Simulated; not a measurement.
Input:

Input:
```yaml
crystal:
  periodic: [false, false, false]
  atoms:
    - {symbol: Be, position_ang: [0.00000000, 0.00000000, 0.00000000]}
    - {symbol: F, position_ang: [-0.00000000, -0.00000000, -1.38116796]}
    - {symbol: F, position_ang: [0.00000000, 0.00000000, 1.38116796]}
basis:
  gaussian:
    orbitals: def2-TZVPD
hamiltonian:
  xc: {name: BHLYP}
output: {forces: true}
```

What final total energy does it print?

-214.61411 Eh (BHLYP/def2-TZVPD). The basis has 102 functions.
